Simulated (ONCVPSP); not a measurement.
uranium (U) ONCV: all-electron and pseudo phase curves

uranium (U), optimised norm-conserving Vanderbilt (ONCV), made with ONCVPSP 4.0.1 (revPBE, scalar-relativistic). Core [Xe] 4f14 5d10, reference 5f2 6s2 6p6 6d2 7s2. Waves: 6s+7s: rc 2.15 bohr, ncon 4, nbas 8, qcut 5.8 1/bohr, 2 projectors; 6p: rc 1.95 bohr, ncon 3, nbas 7, qcut 5.1 1/bohr, 2 projectors, debl 3.3 Ha; 6d: rc 3.95 bohr, ncon 4, nbas 9, qcut 3.6 1/bohr, 1 projector; 5f: rc 1.85 bohr, ncon 3, nbas 8, qcut 10.2 1/bohr, local. Local part: the f channel. Core correction: Teter function, fcfact 4.5, rcfact 1.14.

The phase is arctan(r·R′/R) of the radial function R(r), unwrapped; energies in Ha, scanned from -3 to 5 Ha. A pole is an energy at which the radial function vanishes at the test radius. The pseudo phase is shifted by a multiple of π to meet the all-electron one at the reference energy, and phase errors are pseudo minus all-electron; the curves can meet again beyond the range given. Levels narrower than the energy grid can be missing from the lists of poles.

Task: For each channel, where are the poles, and over which energies does the pseudopotential scatter like the atom?

Result:

| channel | radius (bohr) | reference energy (Ha) | poles, all-electron | poles, pseudo | unbroken range about the reference energy with phases within 0.05 rad | phase error 1 Ha above the reference energy (rad) |
| --- | --- | --- | --- | --- | --- | --- |
| s | 2.18 | -0.17 | -1.47, 4.64 | -1.47, 4.85 | the whole range | +0.004 |
| p | 1.98 | -0.93 | 0.50 | 0.49 | below 3.7 | -0.000 |
| d | 4.02 | -0.11 | 0.02, 1.47, 3.81 | 0.02, 0.56, 1.61, 4.03 | below 0.3 | -3.039 |
| f | 1.88 | -0.23 | 0.30 | 0.33 | below 1.1 | +0.027 |

Note: ghosts flagged at negative energy: s at -99.3 eV; GHOST(+) flagged for d at 16.1 eV, p at 72.6 eV, s at 491.2 eV. A true bound ghost makes a file unfit for plane-wave use.

Phases in the p channel:

```tsv
E (Ha)	all-electron	pseudo
-2.98	1.149	1.148
-2.76	1.096	1.094
-2.54	1.023	1.021
-2.32	0.916	0.913
-2.10	0.749	0.747
-1.88	0.474	0.472
-1.66	0.040	0.038
-1.44	-0.471	-0.472
-1.22	-0.861	-0.861
-1.00	-1.100	-1.100
-0.78	-1.248	-1.248
-0.56	-1.346	-1.346
-0.34	-1.416	-1.416
-0.12	-1.469	-1.469
0.10	-1.511	-1.511
0.32	-1.546	-1.546
0.54	-1.577	-1.577
0.76	-1.604	-1.605
0.98	-1.631	-1.631
1.20	-1.656	-1.657
1.42	-1.682	-1.683
1.64	-1.710	-1.710
1.86	-1.740	-1.740
2.08	-1.774	-1.774
2.30	-1.815	-1.815
2.52	-1.865	-1.866
2.74	-1.932	-1.923
2.96	-2.024	-2.017
3.18	-2.163	-2.150
3.40	-2.385	-2.362
3.62	-2.754	-2.712
3.84	-3.267	-3.211
4.06	-3.729	-3.683
4.28	-4.025	-3.995
4.50	-4.203	-4.184
4.72	-4.316	-4.303
4.94	-4.393	-4.383
```

The phases are scanned on a grid, which can step over a narrow ghost, so a range of agreement may be shorter than given.

The ONCVPSP run behind this took 5.1 s (wall time) on one thread (processor not recorded).
